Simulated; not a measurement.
# Molecular dynamics of HfSi$_{16}$H$_{4}$Cl$_{4}$

input.yaml

```yaml
crystal:
  lattice:
    - [7.67918, 0.0, 0.0]
    - [3.83959, 6.650365, 0.0]
    - [0.0, 0.0, 19.418765]
  atoms:
    - { symbol: H, position: [0.1666667, 0.1666667, 0.0514966] }
    - { symbol: H, position: [0.6666667, 0.1666667, 0.0514966] }
    - { symbol: H, position: [0.1666667, 0.6666667, 0.0514966] }
    - { symbol: H, position: [0.6666667, 0.6666667, 0.0514966] }
    - { symbol: Si, position: [0.1666667, 0.1666667, 0.1287415] }
    - { symbol: Si, position: [0.6666667, 0.1666667, 0.1287415] }
    - { symbol: Si, position: [0.1666667, 0.6666667, 0.1287415] }
    - { symbol: Si, position: [0.6666667, 0.6666667, 0.1287415] }
    - { symbol: Si, position: [-0.1628939, 0.33145848, 0.16724943] }
    - { symbol: Si, position: [0.32452462, 0.33725179, 0.17209976] }
    - { symbol: Si, position: [-0.1629773, 0.83152917, 0.16690841] }
    - { symbol: Si, position: [0.32471065, 0.8381492, 0.17166687] }
    - { symbol: Si, position: [-0.05801248, 0.2788058, 0.28242725] }
    - { symbol: Si, position: [0.48209907, 0.25888036, 0.31968087] }
    - { symbol: Si, position: [-0.05896328, 0.77975206, 0.2820819] }
    - { symbol: Si, position: [0.4830628, 0.7573939, 0.31986598] }
    - { symbol: Si, position: [0.1522086, -0.07634529, 0.28402554] }
    - { symbol: Si, position: [0.65451304, -0.07748622, 0.35617946] }
    - { symbol: Si, position: [0.15080125, 0.42480712, 0.2848622] }
    - { symbol: Si, position: [0.64757513, 0.4255967, 0.35228742] }
    - { symbol: Hf, position: [0.70546258, 0.88039744, 0.5112408] }
    - { symbol: Cl, position: [0.83766672, 1.09332461, 0.4946606] }
    - { symbol: Cl, position: [0.35628174, 1.01290569, 0.50356324] }
    - { symbol: Cl, position: [0.92251144, 0.54913267, 0.47397907] }
    - { symbol: Cl, position: [0.74119067, 0.83947298, 0.63057248] }
basis:
  ecutwfc: 420.0
kpoints:
  mp_grid: { grid: [2, 2, 1] }
hamiltonian:
  xc: pbe
  pseudopotentials: { kind: paw, paw: { folder: soft_1 } }
scf:
  occupations: { method: fermi_dirac, width: 0.02 }
  lower_state_search: "off"
md:
  timestep: 0.5
  n_steps: 190
  ensemble: nvt_nose_hoover
  temperature: 500.0
  initial_velocities: maxwell_boltzmann
  seed: 687836
  nose_hoover: { tau: 100.0, chain_length: 3 }
  constraints: [{ sites: [0, 1, 2, 3, 4, 5, 6, 7] }]
```

Command:

```bash
$ dft run input.yaml --threads 2 --pin off --max-ram 5120MiB --backend cpu --events-out ev --progress --plain --runs-dir out
```

It starts from a partly relaxed structure (largest force component 0.07 eV/Å).

Output, in part (step lines):

```
md step     0: t =     0.00 fs  T =   500.0 K  F+E_penalty+E_count = -30280.29056132 eV  E_kin = 1.098710 eV  conserved = -30279.19185133 eV  (12 SCF iters)
md step     1: t =     0.50 fs  T =   499.6 K  F+E_penalty+E_count = -30280.28964642 eV  E_kin = 1.097796 eV  conserved = -30279.19185009 eV  (7 SCF iters)
md step     2: t =     1.00 fs  T =   498.4 K  F+E_penalty+E_count = -30280.28714554 eV  E_kin = 1.095297 eV  conserved = -30279.19184852 eV  (7 SCF iters)
md step     3: t =     1.50 fs  T =   496.6 K  F+E_penalty+E_count = -30280.28308278 eV  E_kin = 1.091237 eV  conserved = -30279.19184655 eV  (7 SCF iters)
md step     4: t =     2.00 fs  T =   494.1 K  F+E_penalty+E_count = -30280.27748934 eV  E_kin = 1.085646 eV  conserved = -30279.19184420 eV  (7 SCF iters)
md step     5: t =     2.50 fs  T =   490.8 K  F+E_penalty+E_count = -30280.27040319 eV  E_kin = 1.078564 eV  conserved = -30279.19184133 eV  (2 SCF iters)
md step     6: t =     3.00 fs  T =   487.0 K  F+E_penalty+E_count = -30280.26186873 eV  E_kin = 1.070035 eV  conserved = -30279.19183800 eV  (2 SCF iters)
md step     7: t =     3.50 fs  T =   482.4 K  F+E_penalty+E_count = -30280.25193638 eV  E_kin = 1.060110 eV  conserved = -30279.19183417 eV  (2 SCF iters)
[... lines left out ...]
md step   190: t =    95.00 fs  T =   316.8 K  F+E_penalty+E_count = -30279.67734046 eV  E_kin = 0.696085 eV  conserved = -30279.19177065 eV  (7 SCF iters)
```

The steps, from the saved trajectory:

```tsv
time (fs)	T (K)	potential energy less start (eV)	conserved less start (meV/atom)
0	500	0.000	0.00
3	487	0.029	0.00
6	451	0.107	0.00
9	400	0.221	0.00
12	340	0.352	0.00
15	282	0.481	0.01
18	232	0.592	0.01
21	195	0.673	0.01
24	176	0.719	0.01
27	172	0.729	0.01
30	182	0.708	0.01
33	203	0.667	0.00
36	228	0.616	0.00
39	253	0.566	0.00
42	273	0.528	0.00
45	285	0.509	0.00
48	288	0.510	0.00
51	282	0.531	0.00
54	270	0.566	0.00
57	255	0.608	0.00
60	241	0.649	0.00
63	229	0.683	0.00
66	223	0.705	0.01
69	223	0.715	0.00
72	227	0.715	0.00
75	235	0.708	0.00
78	245	0.696	0.00
81	257	0.681	0.00
84	271	0.663	0.00
87	286	0.643	0.00
90	301	0.624	0.00
93	313	0.613	0.00
```

All steps were run. The conserved energy stayed within 0.0067 meV per atom of its start (net change 0.0032 meV per atom), so the integration is sound. The mean temperature of the second half is 48 % below the set value. A run of 0.095 ps of so small a system gives no equilibrium averages. Limits of this set-up: slab without dipole correction, no dispersion correction for a molecule that may bind weakly.

Mean squared displacements from the first frame to the last: H 0.00 Å², Si 0.03 Å², Hf 0.01 Å², Cl 0.07 Å².

Last frame:

```xyz
25
Lattice="7.6792 0.0000 0.0000 3.8396 6.6504 0.0000 0.0000 0.0000 19.4188" Properties=species:S:1:pos:R:3
H 1.920 1.108 1.000
H 5.759 1.108 1.000
H 3.840 4.434 1.000
H 7.679 4.434 1.000
Si 1.920 1.108 2.500
Si 5.759 1.108 2.500
Si 3.840 4.434 2.500
Si 7.679 4.434 2.500
Si 0.015 2.209 3.360
Si 3.737 2.278 3.360
Si 1.945 5.457 3.328
Si 5.703 5.549 3.382
Si 0.502 1.847 5.642
Si 4.500 1.726 6.458
Si 2.487 5.086 5.533
Si 6.363 4.934 6.436
Si 0.787 -0.499 5.564
Si 4.527 -0.591 6.824
Si 2.745 2.789 5.588
Si 6.444 2.750 7.024
Hf 8.794 5.771 9.953
Cl 10.520 7.319 9.832
Cl 6.732 6.713 9.442
Cl 9.393 3.602 9.353
Cl 8.846 5.420 12.253
```

Run time: 14 min on 2 threads of Arm Neoverse V2, on a shared host, peak memory 1.6 GiB.
